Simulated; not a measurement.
Program: an electronic-structure code.

input.yaml

```yaml
crystal:
  periodic: [false, false, false]
  atoms:
    - { symbol: Zr, position_ang: [-0.018411, -0.005855, -0.031265] }
    - { symbol: F, position_ang: [-0.015155, -0.063545, 1.892543] }
    - { symbol: F, position_ang: [1.785925, 0.076613, -0.698588] }
    - { symbol: "N", position_ang: [-0.989578, 1.654532, -0.714879] }
    - { symbol: H, position_ang: [-1.918205, 1.691396, -1.09806] }
    - { symbol: H, position_ang: [-0.614237, 2.588392, -0.714563] }
    - { symbol: "N", position_ang: [-1.026319, -1.648734, -0.693228] }
    - { symbol: H, position_ang: [-1.568468, -2.269659, -0.115824] }
    - { symbol: H, position_ang: [-1.013052, -2.02314, -1.627435] }
basis:
  gaussian: { orbitals: def2-SVP }
hamiltonian:
  xc: hf
md:
  timestep: 0.25
  n_steps: 25
  ensemble: nvt_langevin
  temperature: 100.0
  initial_velocities: maxwell_boltzmann
  seed: 339919
  friction: 0.5
  temperature_schedule: [{ n_steps: 500, end_temperature: 100.0 }]
```

Run as:

```bash
$ dft run input.yaml --threads 1 --pin off --max-ram 2048MiB --backend cpu --events-out ev --progress --plain --runs-dir out
```

**Question.** What does the program answer?

**Answer.** The program refused the input.

```
Error: invalid value for `md.temperature_schedule`: takes 500 steps (the sum of its n_steps), more than the run's md.n_steps: 25 — raise that, or shorten the schedule
```

Run time: the run behind this (9 atoms in its input) lasted 0.05 s of wall time on one thread of Intel Xeon Platinum 8175M (Skylake/Cascade Lake). The host was shared with other jobs. The program was a development build.
